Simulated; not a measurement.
Reactions of CH6BFSSi, SMILES `B[Si](C)(F)S`.

Gas-phase electronic energies from the program, PBE0-D4/def2-TZVP geometries. CCSD(T)/CBS is the MP2 limit (def2-TZVPP, def2-QZVPP) plus CCSD(T) − MP2 in def2-TZVPP, frozen cores. This one scheme is used for every species. Double bonds are as drawn, so ΔE can hold a change between cis and trans. DFT in def2-TZVPP. Elements past krypton have def2 core potentials. For Br, Ge, Mo outer-core shells are correlated without core-valence functions, which leaves a few kJ/mol of doubt a bond. Scalar relativity is left out up to krypton. One conformer a species, not always the lowest. Close contacts that the SMILES don't draw, and that count in the energies: S···B 2.10 Å in `B[Si](C)(F)S`; Br···B 2.28 Å in `BC(C)Br`; S···B 2.08 Å in `B[SiH](F)S`.

```csv
reaction,B2PLYP (kJ/mol),MP2/CBS(def2) (kJ/mol),CCSD(T)/CBS(def2) (kJ/mol)
`B[Si](C)(F)S` + `CCOC#N` → `BCOC#N` + `C[Si](C)(F)S`,-54,-49,-51
`B[Si](C)(F)S` + `[Cl][GeH]([Cl])[Cl]` → `B[Si](C)(F)Cl` + `[SH][GeH]([Cl])[Cl]`,-14,-8,-14
`B[Si](C)(F)S` + `CC(C)Br` → `C[Si](C)(F)S` + `BC(C)Br`,-79,-79,-78
`B[Si](C)(F)S` + `O/C=C\Cl` → `B[SiH](C)S` + `O/C=C(/F)Cl`,255,277,259
`B[Si](C)(F)S` + `BO[SiH2]F` → `BO[Si](C)(F)S` + `B[SiH2]F`,8,17,7
`B[Si](C)(F)S` + `C=N` → `BN=C` + `C[SiH](F)S`,-147,-134,-135
`B[Si](C)(F)S` + `[CH3][Ge]([F])([F])[AlH2]` → `[BH2][Ge]([F])([F])[AlH2]` + `C[Si](C)(F)S`,-4,3,-4
`B[Si](C)(F)S` + `CC[NH][AlH2]` → `B[Si](C)(C)F` + `[AlH2][NH]CS`,80,90,81
`B[Si](C)(F)S` + `[OH][Mo]([OH])([F])([F])([F])[F]` → `C[O][Mo]([OH])([F])([F])([F])[F]` + `B[SiH](F)S`,60,65,66
`B[Si](C)(F)S` + `O[SiH](F)[NH][GeH3]` → `C[N]([GeH3])[SiH](O)F` + `B[SiH](F)S`,93,96,93
```

Largest T1 diagnostic: 0.025, for `[OH][Mo]([OH])([F])([F])([F])[F]`.

Wall-clock times of runs on species here (5 to 14 atoms): PBE0-D4/def2-TZVPP single point (28 runs), 0.8 to 12 s each on 2 to 4 threads, plus one NVIDIA H100 GPU for 4 of the runs; PBE0-D4/def2-TZVP vibrational analysis (22 runs), 11 s to 5.8 min each on 2 to 4 threads, plus one NVIDIA H100 GPU for 4 of the runs. They ran on various AMD EPYC, Arm Neoverse and Intel Xeon processors (where recorded). Some hosts and some GPUs were shared with other jobs. The program was a development build.
